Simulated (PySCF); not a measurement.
Method: PySCF with PBE0-D3(BJ)/def2-TZVP // PBE0-D3(BJ)/def2-SVP. Isolated molecules, 0 K electronic values unless said otherwise. One relaxed conformer stands for a flexible species; it need not be the lowest. Excitations are Tamm–Dancoff values on a coarser integration grid. The basis has no diffuse functions, so Rydberg states are missing or too high.

Reference species (SMILES): `C=Cc1ccc(C(F)(F)F)cc1` (C–C–C–C torsion 179°) (neutral, multiplicity 1).

```yaml
S1 excitation (TDA): 4.90 eV
S1 oscillator strength: 0.031
```

Changed species: `C=Cc1ccccc1C(F)(F)F` (C–C–C–C torsion 27°).

Task: Give the shifts of the S1 excitation (TDA) and S1 oscillator strength.

Result: the S1 excitation (TDA) rises by 0.05 eV, to 4.95 eV; the S1 oscillator strength hardly moves.
